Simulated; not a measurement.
**Competing steps**

Reactants: CH₆Si ([CH3][SiH3]) + NH₃ + HF (brackets give SMILES or just the links). Saddle points were found for several chosen steps; others may exist. Gas-phase electronic energies, without zero-point energy, by CCSD(T) at an estimated basis limit (MP2 extrapolated from triple and quadruple zeta, plus CCSD(T) − MP2 in triple zeta); the program, def2-TZVPP and QZVPP, frozen cores, on PBE0-D4/def2-TZVP structures. Extrapolation: Hartree–Fock as exp(−7.88 √X), correlation as X^−2.97. No counterpoise correction.

(1) Rank the steps by the energy of their saddle points, lowest first, and give each saddle's height above the lowest. (To be estimated.)
A. ligand exchange through a proton shuttle, to CH₇NSi ([CH3][SiH2][NH2]) + HF + H₂ (breaks or loosens F–H, H–N, H–Si; forms F–H, H–H, N–Si)
B. ligand exchange through a proton shuttle, to SiH₃F ([F][SiH3]) + CH₄ + NH₃ (breaks or loosens C–Si, F–H, H–N; forms C–H, F–Si, H–N)

(2) Does the lowest of these saddles lead to the lowest end structure (the products still in contact)? (Judge from chemistry; the calculation decides.)

T1 diagnostic: at most 0.012.

For scale, one of the runs: CCSD(T)/def2-TZVPP, 275 basis functions, launched by `dft run in.yaml --threads 8 --pin off --events-out ev --progress --plain --max-ram 19148MiB`. The run took 120 s on 8 CPU threads of an Arm Neoverse V2 (shared host), with 7.7 GiB of host memory at its peak.

Answers

(1) By the calculation: A (0.00 kcal/mol), B (5.49 kcal/mol). Heights count from the lowest.

The lowest of these saddles lies at 21.25 kcal/mol relative to the separated reactants.

(2) By the calculation: No: the step over a higher saddle ends lower. Relative to the separated reactants, the ends lie at -18.01 (CH₇NSi ([CH3][SiH2][NH2]) + HF + H₂); -36.20 (SiH₃F ([F][SiH3]) + CH₄ + NH₃) kcal/mol.
